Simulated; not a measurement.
The gradient vanishes at this geometry of H6NSi2 (charge -1) (point group C1).

```xyz
9

Si    -0.1046     0.7648    -0.0146
N     -1.2217    -0.3965     0.7306
Si     1.9714    -0.0605    -0.7228
H     -0.8593     1.4393    -1.1471
H     -0.0192     1.8968     0.9836
H     -2.2128    -0.2207     0.6313
H     -1.0251    -1.3475     0.4511
H      2.1788    -0.8610     0.5729
H      1.2924    -1.2145    -1.4849
```
Charge -1, spin multiplicity 1.

### Question
Is this stationary point a minimum or a saddle point for PBE0/def2-TZVPD, restricted? Give the evidence from the Hessian.

### Answer
Minimum. Modes (cm⁻¹): 131, 155, 177, 345, 396, 468 (the lowest ones). Another start of this set ends 15.3 kcal/mol lower at this level (bonds 6 H–Si, 2 N–Si).
